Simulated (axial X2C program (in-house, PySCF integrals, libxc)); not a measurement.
## Outer orbitals of LiRa at 3.883 Å, PBE0

Calculated with an axial X2C code built on PySCF integrals. Spin-free means the one-electron spin-free X2C Hamiltonian; two-component (2c) means X2C with spin–orbit coupling and atomic mean-field two-electron Coulomb and Gaunt terms, so the difference of the two also holds small scalar two-electron terms. Basis: Ra dyall-cv3z [15s17p11d7f1g], Li dyall-cv3z [7s8p2d] (cores contracted in-house); Gaussian nuclei, density fitting, unrestricted open shells. Masses: Ra 226.025 u, Li 7.016 u.

The distance is close to the 2c PBE0 minimum; the highest filled and lowest empty levels are listed.

Spin-free orbitals, state M_S = 1/2, Λ = 0 (beyond evenly filled blocks: σα) (Löwdin shares):

```csv
symmetry,occupied,ε (eV),atomic character
π+α,yes,-18.34,100% Ra p
π-α,yes,-18.34,100% Ra p
π-β,yes,-18.28,100% Ra p
π+β,yes,-18.28,100% Ra p
σα,yes,-18.24,99% Ra p
σβ,yes,-18.23,99% Ra p
σα,yes,-4.34,"54% Ra s, 37% Li s, 6% Li p"
σβ,yes,-4.00,"61% Ra s, 23% Li s, 13% Li p"
σα,yes,-3.14,"35% Li s, 23% Ra s, 22% Ra p"
σβ,no,-1.61,"33% Ra p, 33% Li s, 16% Ra s"
π+α,no,-1.11,"57% Li p, 23% Ra p, 19% Ra d"
π-α,no,-1.11,"57% Li p, 23% Ra p, 19% Ra d"
σα,no,-0.96,"46% Li p, 39% Ra d, 7% Ra s"
```

Spinors with spin–orbit coupling (state Ω = 1/2):

| ω | occupied | ε (eV) | atomic character | λ mixture |
| --- | --- | --- | --- | --- |
| -1/2 | yes | -22.35 | 100% Ra p | 68% π, 32% σ |
| 1/2 | yes | -22.34 | 100% Ra p | 67% π, 33% σ |
| 3/2 | yes | -16.67 | 100% Ra p | 100% π |
| -3/2 | yes | -16.60 | 100% Ra p | 100% π |
| -1/2 | yes | -16.59 | 99% Ra p | 68% σ, 32% π |
| 1/2 | yes | -16.58 | 99% Ra p | 67% σ, 33% π |
| 1/2 | yes | -4.34 | 54% Ra s, 37% Li s, 6% Li p | 100% σ |
| -1/2 | yes | -4.01 | 61% Ra s, 23% Li s, 13% Li p | 100% σ |
| 1/2 | yes | -3.15 | 34% Li s, 23% Ra p, 23% Ra s | 100% σ, 0% π |
| -1/2 | no | -1.63 | 36% Ra p, 31% Li s, 16% Ra s | 96% σ, 4% π |
| -1/2 | no | -1.16 | 50% Li p, 35% Ra p, 13% Ra d | 96% π, 4% σ |
| 3/2 | no | -1.08 | 60% Li p, 25% Ra d, 14% Ra p | 100% π |
| 1/2 | no | -1.06 | 44% Li p, 25% Ra p, 23% Ra d | 52% π, 48% σ |

Mulliken charges and populations of the two-component result (they depend on the basis, above all on diffuse functions):

Ra 0.14 e (s 13.67 p 30.10 d 30.09 f 14.00), Li -0.14 e (s 3.06 p 0.08). ⟨Lz⟩ = 0.00 ħ and ⟨Sz⟩ = 0.50 ħ (0.16 and 0.34 on the two atoms), which add up to Ω.

The state is a single determinant with fixed occupations, the lowest that a limited PBE0 search found. Density functionals use the spin component along the axis (collinear).

Run times: 3 timed runs behind this (inputs of 2 atoms) took 8.7 to 67 s of wall time each, on one thread of Arm Neoverse V1. The hosts were shared with other jobs.
